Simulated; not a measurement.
Values are calculated unless marked as measured or tabulated.
Valence configurations of Cn (all share [Rn]). Level of theory: scalar-relativistic Kohn-Sham, PBE, spin-polarised, spherical densities, finite nucleus; open shells are filled with parallel spins first (spin-orbit coupling, left out, can overturn this in heavy ions); Fermi nuclear charge, rms radius 6.07 fm (estimated from 0.836 A^(1/3) + 0.57 fm) (a radial shooting solver on a logarithmic mesh with Libxc functionals). Energies are relative to 5f14 6d10 7s2; eigenvalues in eV for spin up.

| valence | E (eV) | moment (Bohr magnetons) | e(5f) | e(6d) | e(7p) | e(7s) |
|---|---|---|---|---|---|---|
| 5f14 6d10 7s2 | 0.000 | 0 | -72.549 | -8.090 | - | -9.266 |
| 5f14 6d9 7s2 7p1 | 8.064 | 2 | -77.164 | -11.999 | -2.423 | -12.216 |
| 5f13.5 6d9.5 7s2 7p1 | 41.576 | 2 | -80.636 | -12.425 | -2.404 | -12.263 |
| 5f13 6d10 7s2 7p1 | 76.315 | 2 | -84.117 | -12.849 | -2.385 | -12.307 |
| 5f13.5 6d10 7s2 7p0.5 | 37.001 | 1 | -78.368 | -10.528 | -1.712 | -10.867 |
| 5f14 6d10 7s1.5 7p0.5 | 4.184 | 1 | -73.973 | -9.533 | -1.718 | -10.594 |
| 5f12 6d10 7s2 7p2 | 161.93 | 4 | -95.648 | -17.409 | -3.628 | -14.971 |
| 5f14 6d9.5 7s2 7p0.5 | 3.815 | 1 | -74.942 | -10.146 | -1.740 | -10.847 |
| 5f14 6d10 7s1 7p1 | 8.365 | 2 | -75.159 | -10.732 | -2.355 | -11.688 |
| 5f12 6d10 7s1 7p3 | 172.26 | 6 | -97.629 | -19.355 | -4.635 | -16.676 |

A standard periodic table (an extrapolation for this element) lists [Rn] 5f14 6d10 7s2 as the ground configuration; this level of theory agrees among the configurations tried. The energies are those of spherical high-spin densities, not of single terms.

Run times: 10 timed runs behind this took 0.34 to 0.37 s of wall time each (median 0.37 s), on one thread (processor not recorded).
